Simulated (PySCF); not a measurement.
Compound: C6H3Cl.
Bonds: C1–C2 (triple), C2–C3, C3–C4 (double), C4–C5 (double), C5–C6 (double), C6–Cl7. Hydrogens: H8 on C1; H9 on C3; H10 on C6.

Method: PBE0-D3(BJ)/def2-SVP geometry optimisation, gas phase (PySCF); density fitting, grid level 1; the optimiser is geomeTRIC in internal coordinates, started from a GFN2-xTB structure.

Step 0: E = -18768.5229 eV
```
atom  x, y, z in Å  |  force x, y, z in eV/Å
C1      2.6670    1.6679   -0.0252    0.146   0.180  -0.028
C2      1.9849    0.6874    0.1158   -0.367  -0.525   0.080
C3      1.2110   -0.4700    0.2887    0.150   0.027   0.013
C4     -0.0975   -0.4953    0.1054    0.436   0.038   0.053
C5     -1.3366   -0.4590   -0.0832   -0.484  -0.146  -0.035
C6     -2.6352   -0.4973   -0.2625   -0.353  -0.533   0.081
Cl7    -3.5591   -1.9421   -0.0397    0.022   0.115  -0.024
H8      3.2590    2.5247   -0.1501    0.617   0.898  -0.130
H9      1.7352   -1.3703    0.5863    0.163  -0.499   0.147
H10    -3.2200    0.3585   -0.5580   -0.330   0.443  -0.158
```

**Question.** Estimate the geometry and energy of step 1. (The exact step hangs on the optimiser's Hessian estimate; all steps are aligned on step 0, rigid shifts and turns removed.)

**Answer.** E = -18768.5803 eV, largest force 0.185 eV/Å
```
atom  x, y, z in Å  |  force x, y, z in eV/Å
C1      2.7091    1.6896   -0.0244    0.110   0.148  -0.020
C2      2.0121    0.7055    0.1153   -0.018  -0.030   0.004
C3      1.2179   -0.4538    0.2847    0.036  -0.032   0.013
C4     -0.1003   -0.4787    0.0990    0.013  -0.057   0.015
C5     -1.3538   -0.5234   -0.0718   -0.034   0.017  -0.009
C6     -2.6616   -0.5362   -0.2574   -0.059   0.124  -0.035
Cl7    -3.6344   -1.9377   -0.0473   -0.027  -0.070   0.012
H8      3.3208    2.5671   -0.1490   -0.052  -0.084   0.011
H9      1.7261   -1.3812    0.5876   -0.039   0.048  -0.016
H10    -3.2269    0.3534   -0.5593    0.070  -0.064   0.025
```

The energy changes by -0.0575 eV. The first-order estimate −F·Δx gives -0.1182 eV and the mean of the old and new forces, exact on a quadratic surface, -0.0570 eV. The step makes an angle of 64° with the force vector and moves no atom by more than 0.076 Å.

What follows is the cost of the whole optimisation. The run took 18 s wall on Arm Neoverse V1, one thread, shared host with 32 logical CPUs at a one-minute load of 30, and the process peaked at 0.50 GiB of memory.
